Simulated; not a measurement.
Program: an electronic-structure code. Geometries: PBE0-D4/def2-TZVP. ΔE: electronic, gas phase. CBS: MP2 limit from def2 TZ/QZ plus the TZ coupled-cluster correction, frozen cores. DFT in def2-TZVPP. One conformer a species, not always the lowest.

Reaction (isomerisation): `C[SiH](F)OCF` → `FCOC(F)[SiH3]`

CCSD(T)/CBS gives +415.5 kJ/mol.

Question: Another level gave +394.9 kJ/mol. Which?
A. MP2/def2-TZVPP
B. B2PLYP/def2-TZVPP
C. r2SCAN/def2-TZVPP
D. PBE0/def2-TZVPP

Answer: D. PBE0 394.9, r2SCAN 406.5, B2PLYP 410.5, MP2/def2-TZVPP 426.3 kJ/mol.

Largest T1 diagnostic among the species: 0.012.

From PBE to PBE0 (25 % exact exchange), in def2-TZVPP and without D4, ΔE moves by +14.6 kJ/mol.

CCSD(T)/CBS has its own doubt, a few kJ/mol and more with outer-core shells, so smaller differences from it don't rank the levels.

Wall times of runs on species here: CCSD(T)/def2-TZVPP single point (2 runs), 4.9 to 8.3 min each. They ran on 4 threads of Arm Neoverse V1 or Arm Neoverse V2. Shared hosts; development build.
